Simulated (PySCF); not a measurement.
Molecule: `C=COCCCC`, C6H12O.

Molfile (atoms numbered from 1):
```
C6H12O
     RDKit          3D

 19 18  0  0  0  0  0  0  0  0999 V2000
    4.3580    0.3371   -0.2405 C   0  0  0  0  0  0  0  0  0  0  0  0
    3.7138   -0.6109    0.4507 C   0  0  0  0  0  0  0  0  0  0  0  0
    2.3938   -0.7469    0.6405 O   0  0  0  0  0  0  0  0  0  0  0  0
    1.5445    0.2118    0.0566 C   0  0  0  0  0  0  0  0  0  0  0  0
    0.1145   -0.1275    0.4090 C   0  0  0  0  0  0  0  0  0  0  0  0
   -0.8886    0.8523   -0.1824 C   0  0  0  0  0  0  0  0  0  0  0  0
   -2.3290    0.5167    0.1690 C   0  0  0  0  0  0  0  0  0  0  0  0
    3.8525    1.1531   -0.7587 H   0  0  0  0  0  0  0  0  0  0  0  0
    5.4462    0.2991   -0.2942 H   0  0  0  0  0  0  0  0  0  0  0  0
    4.2548   -1.4159    0.9581 H   0  0  0  0  0  0  0  0  0  0  0  0
    1.6880    0.2205   -1.0414 H   0  0  0  0  0  0  0  0  0  0  0  0
    1.8104    1.2219    0.4243 H   0  0  0  0  0  0  0  0  0  0  0  0
   -0.1015   -1.1510    0.0584 H   0  0  0  0  0  0  0  0  0  0  0  0
    0.0192   -0.1522    1.5079 H   0  0  0  0  0  0  0  0  0  0  0  0
   -0.6519    1.8734    0.1657 H   0  0  0  0  0  0  0  0  0  0  0  0
   -0.7721    0.8768   -1.2805 H   0  0  0  0  0  0  0  0  0  0  0  0
   -3.0324    1.2387   -0.2724 H   0  0  0  0  0  0  0  0  0  0  0  0
   -2.6060   -0.4850   -0.1966 H   0  0  0  0  0  0  0  0  0  0  0  0
   -2.4855    0.5227    1.2595 H   0  0  0  0  0  0  0  0  0  0  0  0
  1  2  2  0
  2  3  1  0
  3  4  1  0
  4  5  1  0
  5  6  1  0
  6  7  1  0
  1  8  1  0
  1  9  1  0
  2 10  1  0
  4 11  1  0
  4 12  1  0
  5 13  1  0
  5 14  1  0
  6 15  1  0
  6 16  1  0
  7 17  1  0
  7 18  1  0
  7 19  1  0
M  END
```

Geometry PBE0-D3(BJ)/def2-SVP throughout; GIAO in PySCF 2.14.0 with density-fitted response routines, gas phase, one conformer, non-relativistic; equivalent atoms averaged; basis pcSseg-1.

Question: How do the absolute shieldings σ depend on the functional? (a selection of nuclei; ppm; last column core-seconds on shared hosts with different chips, so compare them loosely; the GGAs took longer than the global hybrids here, which isn't the general rule, and the cause wasn't traced)

Answer: 
```tsv
functional	kind	C2	C4	C5	C6	C7	H8	H9	H17/H18/H19	H15/H16	core-s
HF	Hartree–Fock	30.3	129.7	159.7	171.7	174.8	27.55	27.64	30.57	30.75	10
LDA	LDA	18.3	108.9	144.2	159.2	165.5	26.81	26.81	29.75	29.59	28
BLYP	GGA	17.7	103.8	137.5	150.8	157.7	27.49	27.57	30.24	30.12	34
OPBE	GGA	36.0	118.4	151.7	162.8	168.4	27.22	27.26	30.16	30.04	36
KT2	GGA	33.6	115.1	147.9	160.7	166.5	27.29	27.39	30.08	29.98	34
PBE0	global hybrid	25.3	116.7	150.2	163.0	168.1	27.22	27.25	30.18	30.15	27
WP04	global hybrid	14.0	102.7	137.8	148.6	154.6	27.71	27.73	30.53	30.50	18
BHandHLYP	global hybrid	22.2	117.6	149.9	162.7	167.5	27.39	27.45	30.34	30.38	21
```

Question: Which nucleus among those listed moves most, in ppm?

Answer: C4 (sp3 CH2 bonded to O): from 102.7 ppm with WP04 to 129.7 ppm with HF. The smallest spread is 0.82 ppm, at H17/H18/H19. Proton shifts span only some 12 ppm, so a few tenths of a ppm matter as much there as several ppm in carbon.
